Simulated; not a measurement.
# Molecular dynamics of ClH3O3Si

input.yaml

```yaml
crystal:
  periodic: [false, false, false]
  atoms:
    - { symbol: Si, position_ang: [-0.12323, 0.027118, -0.150289] }
    - { symbol: Cl, position_ang: [0.077, -0.143069, 2.042221] }
    - { symbol: O, position_ang: [1.472638, 0.109563, -0.686353] }
    - { symbol: H, position_ang: [1.952065, -0.667976, -0.206115] }
    - { symbol: O, position_ang: [-0.773941, 1.293953, -1.085664] }
    - { symbol: H, position_ang: [-1.806141, 1.276239, -0.98824] }
    - { symbol: O, position_ang: [-0.983546, -1.447657, -0.337318] }
    - { symbol: H, position_ang: [-1.047896, -1.74471, 0.66064] }
basis:
  gaussian: { orbitals: STO-3G }
hamiltonian:
  xc: pbe
md:
  timestep: 0.5
  n_steps: 166
  ensemble: nvt_langevin
  temperature: 1500.0
  initial_velocities: maxwell_boltzmann
  seed: 941644
  friction: 0.02
```

Command:

```bash
$ dft run input.yaml --threads 1 --pin off --max-ram 2048MiB --backend cpu --events-out ev --progress --plain --runs-dir out
```

It goes on from the last frame of an earlier run, with new velocities.

Output, in part (one step line in 3, the closing report, with atoms numbered from 0):

```
md step     0: t =     0.00 fs  T =  1312.5 K  F+E_penalty+E_count = -26262.78809072 eV  E_kin = 1.357230 eV  (24 SCF iters)
md step     3: t =     1.50 fs  T =  1121.2 K  F+E_penalty+E_count = -26262.59237250 eV  E_kin = 1.159448 eV  (28 SCF iters)
md step     6: t =     3.00 fs  T =  1049.3 K  F+E_penalty+E_count = -26262.49474069 eV  E_kin = 1.085023 eV  (27 SCF iters)
md step     9: t =     4.50 fs  T =  1171.1 K  F+E_penalty+E_count = -26262.36479093 eV  E_kin = 1.211054 eV  (28 SCF iters)
md step    12: t =     6.00 fs  T =   834.2 K  F+E_penalty+E_count = -26261.98399498 eV  E_kin = 0.862601 eV  (29 SCF iters)
md step    15: t =     7.50 fs  T =   647.8 K  F+E_penalty+E_count = -26261.82376537 eV  E_kin = 0.669904 eV  (30 SCF iters)
md step    18: t =     9.00 fs  T =   965.1 K  F+E_penalty+E_count = -26261.96856826 eV  E_kin = 0.998025 eV  (29 SCF iters)
md step    21: t =    10.50 fs  T =   963.7 K  F+E_penalty+E_count = -26261.85265340 eV  E_kin = 0.996515 eV  (29 SCF iters)
md step    24: t =    12.00 fs  T =   773.4 K  F+E_penalty+E_count = -26261.62645647 eV  E_kin = 0.799745 eV  (28 SCF iters)
md step    27: t =    13.50 fs  T =  1206.0 K  F+E_penalty+E_count = -26262.01550709 eV  E_kin = 1.247065 eV  (28 SCF iters)
md step    30: t =    15.00 fs  T =  1052.9 K  F+E_penalty+E_count = -26261.82020565 eV  E_kin = 1.088806 eV  (28 SCF iters)
md step    33: t =    16.50 fs  T =   971.1 K  F+E_penalty+E_count = -26261.73501302 eV  E_kin = 1.004187 eV  (29 SCF iters)
md step    36: t =    18.00 fs  T =  1086.8 K  F+E_penalty+E_count = -26262.00386183 eV  E_kin = 1.123836 eV  (26 SCF iters)
md step    39: t =    19.50 fs  T =  1450.9 K  F+E_penalty+E_count = -26262.30145244 eV  E_kin = 1.500389 eV  (29 SCF iters)
md step    42: t =    21.00 fs  T =  1482.9 K  F+E_penalty+E_count = -26262.06317263 eV  E_kin = 1.533395 eV  (27 SCF iters)
md step    45: t =    22.50 fs  T =  1754.7 K  F+E_penalty+E_count = -26262.38568988 eV  E_kin = 1.814514 eV  (28 SCF iters)
md step    48: t =    24.00 fs  T =  1743.6 K  F+E_penalty+E_count = -26262.35367987 eV  E_kin = 1.803020 eV  (27 SCF iters)
md step    51: t =    25.50 fs  T =  1424.3 K  F+E_penalty+E_count = -26262.20728741 eV  E_kin = 1.472852 eV  (29 SCF iters)
md step    54: t =    27.00 fs  T =  1144.8 K  F+E_penalty+E_count = -26262.06434858 eV  E_kin = 1.183803 eV  (28 SCF iters)
md step    57: t =    28.50 fs  T =  1249.1 K  F+E_penalty+E_count = -26262.16320541 eV  E_kin = 1.291646 eV  (28 SCF iters)
md step    60: t =    30.00 fs  T =  1085.3 K  F+E_penalty+E_count = -26262.09231083 eV  E_kin = 1.122272 eV  (28 SCF iters)
md step    63: t =    31.50 fs  T =   837.3 K  F+E_penalty+E_count = -26261.88518786 eV  E_kin = 0.865817 eV  (27 SCF iters)
md step    66: t =    33.00 fs  T =  1036.8 K  F+E_penalty+E_count = -26262.10026473 eV  E_kin = 1.072178 eV  (27 SCF iters)
md step    69: t =    34.50 fs  T =  1084.0 K  F+E_penalty+E_count = -26262.05280709 eV  E_kin = 1.120969 eV  (27 SCF iters)
md step    72: t =    36.00 fs  T =   761.2 K  F+E_penalty+E_count = -26261.77410120 eV  E_kin = 0.787163 eV  (29 SCF iters)
md step    75: t =    37.50 fs  T =   952.8 K  F+E_penalty+E_count = -26261.97327704 eV  E_kin = 0.985295 eV  (28 SCF iters)
md step    78: t =    39.00 fs  T =  1305.1 K  F+E_penalty+E_count = -26262.32317511 eV  E_kin = 1.349628 eV  (28 SCF iters)
md step    81: t =    40.50 fs  T =  1025.5 K  F+E_penalty+E_count = -26261.98992689 eV  E_kin = 1.060483 eV  (27 SCF iters)
md step    84: t =    42.00 fs  T =   903.9 K  F+E_penalty+E_count = -26261.99708535 eV  E_kin = 0.934705 eV  (26 SCF iters)
md step    87: t =    43.50 fs  T =  1419.3 K  F+E_penalty+E_count = -26262.48288010 eV  E_kin = 1.467629 eV  (26 SCF iters)
md step    90: t =    45.00 fs  T =  1325.1 K  F+E_penalty+E_count = -26262.24131005 eV  E_kin = 1.370235 eV  (28 SCF iters)
md step    93: t =    46.50 fs  T =  1134.6 K  F+E_penalty+E_count = -26262.02481989 eV  E_kin = 1.173251 eV  (28 SCF iters)
md step    96: t =    48.00 fs  T =  1476.7 K  F+E_penalty+E_count = -26262.29481086 eV  E_kin = 1.527003 eV  (27 SCF iters)
md step    99: t =    49.50 fs  T =  1784.0 K  F+E_penalty+E_count = -26262.32093798 eV  E_kin = 1.844795 eV  (27 SCF iters)
md step   102: t =    51.00 fs  T =  1224.5 K  F+E_penalty+E_count = -26261.85391700 eV  E_kin = 1.266190 eV  (28 SCF iters)
md step   105: t =    52.50 fs  T =  1337.6 K  F+E_penalty+E_count = -26262.02189592 eV  E_kin = 1.383197 eV  (28 SCF iters)
md step   108: t =    54.00 fs  T =  1096.5 K  F+E_penalty+E_count = -26261.67449147 eV  E_kin = 1.133821 eV  (28 SCF iters)
md step   111: t =    55.50 fs  T =  1069.7 K  F+E_penalty+E_count = -26261.63735574 eV  E_kin = 1.106127 eV  (25 SCF iters)
md step   114: t =    57.00 fs  T =  1555.6 K  F+E_penalty+E_count = -26262.08424006 eV  E_kin = 1.608571 eV  (28 SCF iters)
md step   117: t =    58.50 fs  T =  1641.3 K  F+E_penalty+E_count = -26262.37466859 eV  E_kin = 1.697255 eV  (27 SCF iters)
md step   120: t =    60.00 fs  T =  1413.5 K  F+E_penalty+E_count = -26262.21675924 eV  E_kin = 1.461694 eV  (27 SCF iters)
md step   123: t =    61.50 fs  T =  1417.5 K  F+E_penalty+E_count = -26262.24840052 eV  E_kin = 1.465765 eV  (28 SCF iters)
md step   126: t =    63.00 fs  T =  1548.0 K  F+E_penalty+E_count = -26262.18853457 eV  E_kin = 1.600778 eV  (28 SCF iters)
md step   129: t =    64.50 fs  T =  1171.1 K  F+E_penalty+E_count = -26261.78823849 eV  E_kin = 1.211047 eV  (28 SCF iters)
md step   132: t =    66.00 fs  T =   893.1 K  F+E_penalty+E_count = -26261.65966122 eV  E_kin = 0.923496 eV  (28 SCF iters)
md step   135: t =    67.50 fs  T =  1259.1 K  F+E_penalty+E_count = -26261.83196660 eV  E_kin = 1.302022 eV  (28 SCF iters)
md step   138: t =    69.00 fs  T =  1401.6 K  F+E_penalty+E_count = -26261.86686127 eV  E_kin = 1.449362 eV  (28 SCF iters)
md step   141: t =    70.50 fs  T =  1322.3 K  F+E_penalty+E_count = -26261.86574397 eV  E_kin = 1.367349 eV  (27 SCF iters)
md step   144: t =    72.00 fs  T =  1625.3 K  F+E_penalty+E_count = -26262.09402591 eV  E_kin = 1.680640 eV  (27 SCF iters)
md step   147: t =    73.50 fs  T =  1674.3 K  F+E_penalty+E_count = -26262.18430761 eV  E_kin = 1.731409 eV  (27 SCF iters)
md step   150: t =    75.00 fs  T =  1663.9 K  F+E_penalty+E_count = -26262.07658283 eV  E_kin = 1.720554 eV  (27 SCF iters)
md step   153: t =    76.50 fs  T =  1619.5 K  F+E_penalty+E_count = -26262.07070515 eV  E_kin = 1.674715 eV  (27 SCF iters)
md step   156: t =    78.00 fs  T =  1574.1 K  F+E_penalty+E_count = -26262.03371798 eV  E_kin = 1.627739 eV  (28 SCF iters)
md step   159: t =    79.50 fs  T =  1322.2 K  F+E_penalty+E_count = -26261.87553654 eV  E_kin = 1.367297 eV  (28 SCF iters)
md step   162: t =    81.00 fs  T =  1180.3 K  F+E_penalty+E_count = -26261.60329528 eV  E_kin = 1.220562 eV  (28 SCF iters)
md step   165: t =    82.50 fs  T =   962.0 K  F+E_penalty+E_count = -26261.53001816 eV  E_kin = 0.994747 eV  (29 SCF iters)
md step   166: t =    83.00 fs  T =   969.5 K  F+E_penalty+E_count = -26261.49883988 eV  E_kin = 1.002521 eV  (26 SCF iters)
Total energy: -26261.49886093 eV, -965.0922824560 hartree
Atom 0 at    -0.105460     0.268201    -0.124534 Å, force    -0.581435    -2.494722    -1.974546 eV/Å
Atom 1 at     0.042488     0.175230     2.128451 Å, force    -0.080061     0.589099    -1.619520 eV/Å
Atom 2 at     1.463146     0.379425    -1.015532 Å, force    -1.758532     1.160584     2.412752 eV/Å
Atom 3 at     1.802691     0.945588    -0.206119 Å, force     1.689809     0.362780    -0.584715 eV/Å
Atom 4 at    -1.348085     1.192383    -0.907441 Å, force     0.510661     1.928441     1.169713 eV/Å
Atom 5 at    -1.871262     0.719989    -1.656506 Å, force     0.652542    -1.163817     0.433014 eV/Å
Atom 6 at    -0.464299    -1.312354    -0.689052 Å, force    -0.790784    -2.605417     2.531634 eV/Å
Atom 7 at    -0.570933    -2.007818     0.181794 Å, force     0.357800     2.223053    -2.368332 eV/Å
Dipole moment:    -0.077432     0.010555    -0.250536 e Å
```

All steps were run. A run of 0.083 ps of so small a system gives no equilibrium averages. Limits of this set-up: minimal basis.

The same pairs are bonded in the first frame and the last. Pairs count as bonded within 1.25 times the sum of covalent radii (0.12 Å more for H–H).

Last frame:

```xyz
8
Properties=species:S:1:pos:R:3
Si -0.105 0.268 -0.124
Cl 0.043 0.175 2.128
O 1.463 0.379 -1.016
H 1.803 0.946 -0.206
O -1.348 1.192 -0.907
H -1.871 0.720 -1.657
O -0.464 -1.312 -0.689
H -0.571 -2.008 0.182
```

Time of the run: 5 min on 1 thread of Arm Neoverse V1, on a shared host, peak memory 0.089 GiB.
